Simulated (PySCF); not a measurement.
Intended: H₅AlN₂, singlet, at a GFN2-xTB geometry (such geometries of metal compounds can be far from the true shape), LC-WPBE/6-31G, TDA run with PySCF.

The PySCF input:
```python
from pyscf import gto, scf, dft, tdscf

mol = gto.Mole()
mol.atom = '''
    Al   -0.24033062   -0.22120328   -0.29511260
    H    -1.07351771   -0.98807901   -1.31821987
    N    -0.00115737    1.51720609   -0.58477429
    H    -0.36851457    2.02385258   -1.38077627
    H     0.50837862    2.17184642   -0.00396319
    N     0.40486914   -1.14562478    1.08050983
    H     0.98342581   -0.79877113    1.83581583
    H     0.24854351   -2.13427544    1.23345849
'''
mol.basis = '6-31g'
mol.verbose = 4
mol.build()

mf = dft.RKS(mol)
mf.xc = 'lc_wpbe'
mf.kernel()
td = mf.TDA()
td.nstate = 5
td.kernel()
td.analyze()
```

The log (banner, timings and long lists left out):

```
PySCF version 2.14.0

[INPUT] verbose = 4
[INPUT] num. atoms = 8
[INPUT] num. electrons = 32
[INPUT] charge = 0
[INPUT] spin (= nelec alpha-beta = 2S) = 0
[INPUT] symmetry False subgroup None
[INPUT] Mole.unit = angstrom
[INPUT] Symbol           X                Y                Z      unit          X                Y                Z       unit  Magmom
[...]
nuclear repulsion = 100.760879779192
number of shells = 27
number of NR pGTOs = 110
number of NR cGTOs = 41
basis = 6-31g
ecp = {}

******** <class 'pyscf.dft.rks.RKS'> ********
method = RKS
initial guess = minao
damping factor = 0
level_shift factor = 0
DIIS = <class 'pyscf.scf.diis.CDIIS'>
diis_start_cycle = 1
diis_space = 8
diis_damp = 0
SCF conv_tol = 1e-09
SCF conv_tol_grad = None
SCF max_cycles = 50
direct_scf = True
direct_scf_tol = 1e-13
XC library pyscf.dft.libxc version 7.1.2
    S. Lehtola, C. Steigemann, M. J. T. Oliveira, and M. A. L. Marques,  SoftwareX 7, 1–5 (2018)
XC functionals = lc_wpbe
    O. A. Vydrov and G. E. Scuseria,  J. Chem. Phys. 125, 234109 (2006)
radial grids:
    Treutler-Ahlrichs [JCP 102, 346 (1995); DOI:10.1063/1.469408] (M4) radial grids

becke partition: Becke, JCP 88, 2547 (1988); DOI:10.1063/1.454033
pruning grids: <function nwchem_prune>
grids dens level: 3
symmetrized grids: False
atomic radii adjust function: <function treutler_atomic_radii_adjust>
small_rho_cutoff = 0
Set gradient conv threshold to 3.16228e-05
Initial guess from minao.
tot grids = 96024
init E= -354.733062670085
[...]
cycle= 1 E= -354.718166688996  delta_E= 0.0149  |g|= 0.525  |ddm|= 2.34
[...]
cycle= 2 E= -354.73872303047  delta_E= -0.0206  |g|= 0.464  |ddm|= 0.644
[...]
cycle= 3 E= -354.784875453231  delta_E= -0.0462  |g|= 0.0273  |ddm|= 0.295
[...]
cycle= 4 E= -354.785315067411  delta_E= -0.00044  |g|= 0.00361  |ddm|= 0.057
[...]
cycle= 5 E= -354.785324909184  delta_E= -9.84e-06  |g|= 0.000554  |ddm|= 0.00968
[...]
cycle= 6 E= -354.785325167083  delta_E= -2.58e-07  |g|= 0.000115  |ddm|= 0.00149
[...]
cycle= 7 E= -354.785325178657  delta_E= -1.16e-08  |g|= 2.72e-05  |ddm|= 0.00031
[...]
cycle= 8 E= -354.78532517947  delta_E= -8.13e-10  |g|= 3.24e-06  |ddm|= 9.53e-05
[...]
Extra cycle  E= -354.785325179481  delta_E= -1.1e-11  |g|= 1.22e-06  |ddm|= 9.1e-06
converged SCF energy = -354.785325179481
<class 'pyscf.tdscf.rks.TDA'> does not have attributes  nstate

******** <class 'pyscf.tdscf.rks.TDA'> for <class 'pyscf.dft.rks.RKS'> ********
nstates = 3 singlet
deg_eia_thresh = 1.000e-03
wfnsym = None
conv_tol = 1e-05
eigh lindep = 1e-12
eigh level_shift = 0
eigh max_cycle = 100

Excitation energies (eV)
[6.53959936 7.22350008 7.45586971]

** Singlet excitation energies and oscillator strengths **
Excited State   1:      6.53960 eV    189.59 nm  f=0.0000
      15 -> 19        0.20124
      16 -> 18        0.67370
Excited State   2:      7.22350 eV    171.64 nm  f=0.1541
      15 -> 18        0.52108
      16 -> 19        0.45981
Excited State   3:      7.45587 eV    166.29 nm  f=0.2027
      16 -> 17        0.68345

** Transition electric dipole moments (AU) **
state          X           Y           Z        Dip. S.      Osc.
  1         0.0064      0.0059      0.0079      0.0001      0.0000
  2         0.7753     -0.2057     -0.4771      0.8710      0.1541
  3         0.1284     -0.8841      0.5581      1.1095      0.2027

** Transition velocity dipole moments (imaginary part, AU) **
state          X           Y           Z        Dip. S.      Osc.
  1         0.0021      0.0020      0.0026      0.0000      0.0000
  2         0.2876     -0.0722     -0.1801      0.1204      0.3023
  3         0.0096     -0.0780      0.0507      0.0087      0.0213

** Transition magnetic dipole moments (imaginary part, AU) **
state          X           Y           Z
  1         0.5512      0.5074      0.6769
  2         0.0161     -0.2205      0.1522
  3         0.0462      0.0029     -0.0398
```

### Question
Diagnose this run.

### Answer
td.nstate is no attribute, so the default of three states ran. The run ends without an error and gives excitation energies of 6.54, 7.22, 7.46 eV, where the correct input gives 6.54, 7.22, 7.46, 8.10, 8.45 eV. Mend: td.nstates.
```diff
 td = mf.TDA()
-td.nstate = 5
+td.nstates = 5
 td.kernel()
```
